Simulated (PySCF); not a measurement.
Caution: the highest occupied level lies above zero: the isolated polyanion is unbound against loss of an electron, or held by its Coulomb barrier alone, so the level follows the basis.

Delta-SCF ions had no search for a lower state. 

Z-matrix (Å, degrees):
```
B
H 1 1.2273
B 1 1.7202 2 118.73
H 3 1.2220 1 123.38 2 0.00
B 3 1.6202 4 131.50 1 180.00
H 5 1.2220 3 131.50 4 0.00
B 5 1.7201 6 123.38 3 180.00
H 7 1.2273 5 118.73 6 0.00
B 3 1.8141 4 135.98 5 -93.30
H 9 1.2273 3 122.77 4 14.58
B 9 1.7202 10 118.73 3 147.92
H 11 1.2220 9 123.38 10 0.00
B 11 1.6202 12 131.50 9 180.00
H 13 1.2220 11 131.50 12 0.00
B 13 1.7201 14 123.38 11 180.00
H 15 1.2273 13 118.73 14 0.00
```
Charge -2, spin multiplicity 1.

Question: What vertical detachment energy (Delta-SCF), HOMO and total energy does ωB97X-D3(BJ)/def2-SVPD // PBE0-D3(BJ)/def2-SVPD in PySCF give?

Answer: 
```
Item                                          Value
--------------------------------------  -----------
vertical detachment energy (Delta-SCF)     -1.52 eV
HOMO                                        1.14 eV
total energy                            -5543.07 eV
```
